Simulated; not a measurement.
S, 16 electrons, occupied as [He] 2s2 2p5.5 3s2 3p4 4s0.5 (fractional occupations, a model configuration).

Method: Dirac Kohn-Sham, SOGGA, spin-unpolarised, spherical densities, finite nucleus; open shells are shared between the two j in proportion to 2j + 1; Fermi nuclear charge, rms radius 3.2611 fm; computed with a radial shooting solver on a logarithmic mesh with Libxc functionals.

Energy parts (hartree):
| part | energy |
|---|---|
| total | -395.30931 |
| kinetic | 397.07688 |
| electron-nucleus | -938.78060 |
| Hartree | 170.51615 |
| exchange-correlation | -24.12174 |

Orbitals (lengths in bohr, moments of r in powers of bohr; <r^-3> diverges for s and p1/2; r(90%) holds 90 % of the orbital's charge):
orbital	occ.	eigenvalue (hartree)	<r>	r(90%)	<r^-3>	<r^4>	small-component weight
1s1/2	2	-89.00928	0.09696	0.173	-	0.0004135	3.23e-03
2s1/2	2	-8.26632	0.4741	0.742	-	0.1289	5.03e-04
2p1/2	1.83333	-6.31078	0.4337	0.720	-	0.1177	4.83e-04
2p3/2	3.66667	-6.26291	0.4359	0.724	82.99	0.1198	4.80e-04
3s1/2	2	-0.77898	1.617	2.44	-	15.39	8.09e-05
3p1/2	1.33333	-0.38146	1.888	2.96	-	33.85	6.11e-05
3p3/2	2.66667	-0.37772	1.896	2.97	6.539	34.46	6.07e-05
4s1/2	0.5	-0.04803	6.675	10.2	-	4521	5.23e-06
4p1/2	0	-0.01633	9.670	14.8	-	20280	2.39e-06
4p3/2	0	-0.01624	9.694	14.8	0.1590	20470	2.39e-06

The highest occupied level is 4s1/2 at -1.307 eV. The density falls to 0.001 e/bohr^3 at r = 4.02 bohr. Summed over all electrons, <r^2> = 50.85 bohr^2, which gives a Langevin (diamagnetic) susceptibility term of -40.3 x 10^-6 cm^3/mol.

Cost: the run behind this took 0.12 s on one thread (processor not recorded).
